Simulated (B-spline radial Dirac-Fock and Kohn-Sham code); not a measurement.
## Magnetic form factor of the 4d shell of Pa⁴⁶⁺

System: protactinium as Pa⁴⁶⁺ in the configuration [Kr] 4d9.

Input of the calculation (task.json; shells as n, l, electrons):

```json
{"items": [{
  "Z": 91,
  "q": 46,
  "cfg": [[1, 0, 2], [2, 0, 2], [2, 1, 6], [3, 0, 2], [3, 1, 6], [3, 2, 10], [4, 0, 2], [4, 1, 6], [4, 2, 9]],
  "A": 231,
  "rrms": 5.6995,
  "do": ["scatter"],
  "s": [0.0, 0.1, 0.12, 0.14, 0.17, 0.2, 0.24, 0.29, 0.35, 0.42, 0.5, 0.59, 0.71, 0.85, 1.02, 1.21, 1.45, 1.74, 2.08, 2.48, 2.97, 3.55, 4.24],
  "pz": [0, 0.1, 0.14, 0.2, 0.29, 0.42, 0.6, 0.86, 1.2, 1.8, 2.5, 3.6, 5.1, 7.4, 11.0, 15.0, 22.0, 31.0, 44.0, 63.0, 90.0],
  "hv_scatter": [1000, 2000, 8047.8, 10000, 20000, 30000, 100000, 500000]
}]}
```

Run with: `python xray_run.py task.json out`

These are calculated numbers from a radial atomic solver; the model is relativistic Hartree-Fock (Dirac-Fock) wave functions, averaged over the configuration. ⟨j_K⟩ is the integral of the 4d radial density with the spherical Bessel function j_K(4πsr), s = sin θ/λ.

| s (Å⁻¹) | ⟨j0⟩ | ⟨j2⟩ | ⟨j4⟩ |
| --- | --- | --- | --- |
| 0 | 1.0000 | 0.0000 | 0.0000 |
| 0.1 | 0.9913 | 0.0035 | 0.0000 |
| 0.12 | 0.9875 | 0.0050 | 0.0000 |
| 0.14 | 0.9830 | 0.0068 | 0.0000 |
| 0.17 | 0.9750 | 0.0100 | 0.0000 |
| 0.2 | 0.9655 | 0.0137 | 0.0001 |
| 0.24 | 0.9507 | 0.0195 | 0.0001 |
| 0.29 | 0.9287 | 0.0281 | 0.0003 |
| 0.35 | 0.8976 | 0.0401 | 0.0006 |
| 0.42 | 0.8556 | 0.0561 | 0.0012 |
| 0.5 | 0.8009 | 0.0763 | 0.0024 |
| 0.59 | 0.7328 | 0.1007 | 0.0044 |
| 0.71 | 0.6347 | 0.1339 | 0.0086 |
| 0.85 | 0.5162 | 0.1704 | 0.0161 |
| 1.02 | 0.3770 | 0.2063 | 0.0290 |
| 1.21 | 0.2403 | 0.2305 | 0.0476 |
| 1.45 | 0.1098 | 0.2337 | 0.0745 |

Radial moments of the shell: ⟨r²⟩ = 0.1188, ⟨r⁴⟩ = 0.02069, ⟨r⁶⟩ = 0.004755 in powers of bohr.
